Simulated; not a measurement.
C2H6FGeN, SMILES `C=C[NH][GeH2][F]`. Total charge 0; spin multiplicity 1. The structure was optimised at the PBE0-D4/def2-TZVP level. It is one conformer, not always the lowest.

```xyz
11

C    -1.082    0.078    1.907
C    -0.238   -0.237    0.926
N     0.023    0.514   -0.205
Ge    0.966   -0.067   -1.641
F    -0.067   -0.987   -2.704
H    -1.191   -0.577    2.759
H    -1.676    0.985    1.885
H     0.336   -1.159    0.985
H    -0.527    1.355   -0.292
H     2.037   -1.047   -1.161
H     1.419    1.142   -2.460
```

(1) What is the dipole moment at B3LYP/def2-TZVPP? (Best estimate.)

(2) And with PBE, r2SCAN, ωB97M-V? (An estimate is asked.)

(3) Give the Mulliken charges with B3LYP, r2SCAN, ωB97M-V in def2-TZVPP. (An estimate is asked.)

Results:

(1) The program gave: 2.04 D, with components (1.35, 1.45, 0.49) D in this frame, pointing from negative to positive charge.

(2) The calculation gave: PBE 1.93 D, r2SCAN 1.99 D, ωB97M-V 2.03 D.

(3) The program gave:
```tsv
atom	B3LYP	r2SCAN	ωB97M-V
C1	-0.29	-0.28	-0.28
C2	0.04	0.10	0.07
N3	-0.27	-0.32	-0.29
Ge4	0.53	0.54	0.50
F5	-0.39	-0.38	-0.38
H6	0.09	0.08	0.09
H7	0.07	0.05	0.07
H8	0.09	0.07	0.09
H9	0.14	0.15	0.11
H10	-0.01	-0.01	0.02
H11	-0.01	-0.01	0.02
```

B3LYP here is the variant with VWN-RPA as its local correlation; programs differ in this.

Wall times of runs on this molecule (11 atoms): PBE0-D4/def2-TZVPP single point, 3.7 s; wB97M-V/def2-TZVPP single point, 13 s; PBE0-D4/def2-TZVP relaxation, 32 s. They ran on 4 threads of Arm Neoverse V1. The hosts were shared, and the program was a development build.
